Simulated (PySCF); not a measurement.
**Correlation energy of Bh(80+) (bohrium, charge +80)**

Starting occupation: [Ar] 3d9, 3d3/2 with m_j = -3/2, -1/2, +1/2, +3/2, 3d5/2 with m_j = -3/2, -1/2, +1/2, +3/2, +5/2. Calculation: PySCF 2.14, in an uncontracted even-tempered set (14 s from 33 bohr⁻², ratio 2.8; 13 p from 43 bohr⁻², ratio 2.8; 8 d from 43 bohr⁻², ratio 2.8; 3 f from 150 bohr⁻², ratio 3); X2C-1e with screened-nucleus spin-orbit coupling, Gaussian nucleus. Frozen: [Ne]; 17 electrons correlated; the 58 highest virtual spinors left out.

MP2 pair energies summed by pair of shells (mhartree):

| pair | energy | share (%) |
| --- | --- | --- |
| 3d3/2-3d5/2 | -154.93 | 23.9 |
| 3d5/2-3d5/2 | -87.80 | 13.5 |
| 3d5/2-3p3/2 | -79.86 | 12.3 |
| 3d3/2-3p3/2 | -60.64 | 9.3 |
| 3d3/2-3d3/2 | -57.97 | 8.9 |
| 3p1/2-3p3/2 | -30.38 | 4.7 |
| 3p3/2-3p3/2 | -29.18 | 4.5 |
| 3d5/2-3p1/2 | -28.98 | 4.5 |
| 3d5/2-3s1/2 | -27.20 | 4.2 |
| 3d3/2-3p1/2 | -22.98 | 3.5 |
| 3d3/2-3s1/2 | -22.68 | 3.5 |
| 3p3/2-3s1/2 | -20.76 | 3.2 |
| 3p1/2-3s1/2 | -12.07 | 1.9 |
| 3p1/2-3p1/2 | -7.57 | 1.2 |
| 3s1/2-3s1/2 | -5.54 | 0.9 |

Total MP2 correlation energy: -648.55 mhartree.

At this charge the one-electron X2C treatment keeps the bare 1/r₁₂, with no two-electron picture change or Breit term. The effect here is smaller than on the frozen 1s shell.

The PySCF run behind this needed 2.4 s of wall time on one thread of Arm Neoverse V1. The host was shared, so the time is rough. Work shared with other runs, such as the integrals, isn't counted.
